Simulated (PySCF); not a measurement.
Identify the unknown among the candidates.

All candidates are C5H6O2.

* Rotational structure: rotational constants A, B, C: 7.111, 1.848, 1.618 GHz [GFN2-xTB]
* 1H NMR: chemical shifts (computed TMS as zero) by class: 7.69 (1 H), 7.52 (1 H), 6.61 (1 H), 4.84 (2 H), 0.22 (1 H) ppm [GIAO PBE0/pcSseg-1]
* 13C NMR: chemical shifts (computed TMS as zero) by class: 147.9 (1 C), 147.1 (1 C), 133.7 (1 C), 117.3 (1 C), 61.1 (1 C) ppm [GIAO PBE0/pcSseg-1]
* NMR, other nuclei: isotropic shieldings of nuclei other than C and H, by class: 32 (1 O), 274 (1 O) ppm [GIAO PBE0/pcSseg-1]
* Dipole: 1.65 D [PBE0/pcSseg-1]

Electronic properties: PySCF, gas phase, density fitting. Levels stand in brackets. The structure is a single GFN2-xTB conformer in the gas phase; no vibrational or solvent corrections. NMR values are class means; diastereotopic atoms form classes of their own.

Task: Which candidate is it?
A. `CC1=CCOC1=O`
B. `OCc1ccco1`
C. `OCc1ccoc1`
D. `COc1ccco1`

Result: C. It is `OCc1ccoc1`. Numbering: `[OH:1][CH2:2][c:3]1[cH:4][cH:5][o:6][cH:7]1`. Its formula, C5H6O2, gives 3 degrees of unsaturation: 1 ring and 2 π bonds in the structure found (Kekulé form). 5 carbons fall into 5 classes; from least to most shielded: aromatic CH next to a ring oxygen [C5] (147.9 ppm), aromatic CH next to a ring oxygen [C7] (147.1 ppm), substituted aromatic carbon [C3] (133.7 ppm), aromatic CH carbon [C4] (117.3 ppm), carbinol carbon (C–OH) [C2] (61.1 ppm). Hydrogen classes from least to most shielded: 1 H on an aromatic CH next to a ring oxygen, C7 (7.69 ppm), 1 H on an aromatic CH next to a ring oxygen, C5 (7.52 ppm), 1 H on an aromatic CH carbon, C4 (6.61 ppm), 2 H on a carbinol carbon (C–OH), C2 (4.84 ppm), 1 H on an alcohol oxygen, O1 (0.22 ppm). The other shieldings belong to: 32 ppm, furan-type oxygen [O6]; 274 ppm, alcohol oxygen [O1]. The optimised geometry has point group C1 and is an asymmetric top.

The others, at the same levels:
- `OCc1ccco1` fails: its computed 13C shifts are 161.4 (1 C), 146.9 (1 C), 117.5 (1 C), 114.7 (1 C), 63.3 (1 C) ppm and 1H shifts are 7.51 (1 H), 6.62 (1 H), 6.53 (1 H), 4.91 (2 H), 0.80 (1 H) ppm.
- `COc1ccco1` fails: its computed 13C shifts are 168.1 (1 C), 135.1 (1 C), 119.4 (1 C), 88.2 (1 C), 56.1 (1 C) ppm, 1H shifts are 6.95 (1 H), 6.60 (1 H), 5.54 (1 H), 4.05 (3 H) ppm and rotational constant A is 7.594 GHz (against 7.111 GHz).
- `CC1=CCOC1=O` fails: its computed 13C shifts are 177.4 (1 C), 150.8 (1 C), 141.1 (1 C), 72.6 (1 C), 14.5 (1 C) ppm, 1H shifts are 7.08 (1 H), 4.87 (2 H), 2.11 (3 H) ppm and rotational constant A is 4.001 GHz (against 7.111 GHz).

Each candidate is one conformer, not necessarily the lowest. Dipoles, sizes and rotational constants follow the conformer. The torsions of the flexible species, by atom-mapped SMILES:
- `[OH:1][CH2:2][c:3]1[cH:4][cH:5][o:6][cH:7]1`: O1–C2–C3–C4 -86°, H–O1–C2–C3 54°
- `[OH:1][CH2:2][c:3]1[cH:4][cH:5][cH:6][o:7]1`: O1–C2–C3–C4 -114°, H–O1–C2–C3 -55°
- `[CH3:1][O:2][c:3]1[cH:4][cH:5][cH:6][o:7]1`: C1–O2–C3–C4 180°

Timing: 4 timed runs behind this (PBE0/pcSseg-1 NMR shielding; inputs of 13 atoms) took 9.2 to 16 s of wall time each, on one thread (processor not recorded).
